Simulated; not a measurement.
All-electron atom: Kr3+ in [Ar] 3d10 4s2 4p3 (the NIST ground configuration). Method: scalar-relativistic Kohn-Sham, AM05, spin-polarised, spherical densities, point nucleus; open shells are filled with parallel spins first; computed with a radial shooting solver on a logarithmic mesh with Libxc functionals.

Local quantities along the radius. ELF = 1/(1 + alpha^2) is the electron localisation function; alpha = (tau - tau_W)/tau_unif compares the Pauli kinetic energy density with that of the uniform gas (summed over spins). tau is taken from the large components.

```
   r/bohr * ELF (the largest magnitude, 1, reaches the edge; | marks zero)
  0.00241 |                                                      *
 0.003163 |                                                      *
 0.004152 |                                                      *
  0.00545 |                                                      *
 0.007211 |                                                      *
 0.009465 |                                                      *
  0.01242 |                                                      *
  0.01631 |                                                      *
   0.0214 |                                                     *
   0.0281 |                                                   *
  0.03688 |                                           *
  0.04841 |                         *
  0.06354 |               *
   0.0834 |                       *
   0.1103 |                                      *
   0.1448 |                                          *
   0.1901 |                               *
   0.2495 |              *
   0.3275 |                      *
   0.4299 |                                       *
   0.5643 |                                         *
   0.7407 |                            *
   0.9722 |           *
    1.276 |                          *
    1.675 |                                             *
    2.216 |                                          *
    2.909 |                    *
    3.818 | *
    5.012 *
```

On this mesh the ELF has minima near r = 0.064, 0.25, 0.97 bohr, which separate the shells, and maxima near 0.14 (0.78), 0.49 (0.78), 1.9 (0.84).

Timing: the run behind this took 0.2 s on one thread of Arm Neoverse V2. The host was shared, so the time is rough.
